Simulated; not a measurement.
One elementary step

Start structure (TiGeH8O4, closed shell), relaxed at PBE0-D4/def2-TZVP:

```tsv
atom	x (Å)	y (Å)	z (Å)
Ge1	-1.8553	-0.3453	1.2618
H2	1.3675	-1.4803	-0.5144
H3	0.3570	-1.1645	1.5275
O4	-0.0299	-0.3630	1.1659
Ti5	1.0218	0.1892	-0.7074
O6	1.7661	0.1891	-2.3292
O7	-0.7382	0.6698	-1.0301
O8	2.1027	1.2195	0.3137
H9	-2.4681	-1.1813	0.1399
H10	-2.2770	1.1183	1.2943
H11	-2.1027	-1.0237	2.6266
H12	2.0339	-0.4134	-3.0202
H13	-1.0192	0.9947	-1.8872
H14	1.8416	1.5907	1.1588
```

The step: TiGeH₈O₄ ([OH][TiH]([OH])([OH])[OH][GeH3]) → TiGeH₆O₄ ([OH][Ti]([OH])([OH])[O][GeH3]) + H₂; bonds formed: H2–H3; dative contacts that become bonds: O4–Ti5; bonds broken: H2–Ti5, H3–O4. Basis: def2-TZVPP and def2-QZVPP; cores frozen in the correlated methods. Filled d shells of the heavier atoms are correlated. The def2 sets are not built for correlating such inner shells, so the correlated values are less sure here. Extrapolation: Hartree–Fock as exp(−7.88 √X), correlation as X^−2.97. Energies below are by CCSD(T) at an estimated basis limit (MP2 extrapolated from triple and quadruple zeta, plus CCSD(T) − MP2 in triple zeta).

What are the electronic barrier and the energy of the step, from the start structure to the end structure? (To be estimated.)

Computed: Barrier 0.493 eV; step energy -1.024 eV (downhill); reverse barrier, their difference, 1.517 eV. Barrier and step energy count from the start structure, the reverse barrier from the end structure.

The saddle point: One imaginary mode of 1097i cm⁻¹.
```json
{"pair": "H2–H3", "start (Å)": "2.30", "saddle (Å)": "1.03", "end (Å)": "0.75"}
{"pair": "O4–Ti5", "start (Å)": "2.22", "saddle (Å)": "2.02", "end (Å)": "1.78"}
{"pair": "H2–Ti5", "start (Å)": "1.72", "saddle (Å)": "1.90", "end (Å)": "4.08"}
{"pair": "H3–O4", "start (Å)": "0.96", "saddle (Å)": "1.21", "end (Å)": "2.65"}
```

Zero-point energy (harmonic, PBE0-D4): ZPE is 2.315 eV at the start and 2.205 eV at the saddle, so the barrier goes from 0.493 to 0.383 eV.

The T1 diagnostic stays at or below 0.022.

Labels in which every atom is bracketed show which atoms are joined, not bond orders.

For scale, one of the runs: CCSD(T)/def2-TZVPP, 348 basis functions, launched by `dft run in.yaml --threads 4 --pin off --events-out ev --progress --plain --max-ram 66560MiB --backend cuda --devices 0, --max-vram 37GiB`. Hardware: 4 CPU threads of an AMD EPYC 7R13 and a share of one NVIDIA H100, shared host. Wall time 24 s; peak host memory 0.87 GiB.
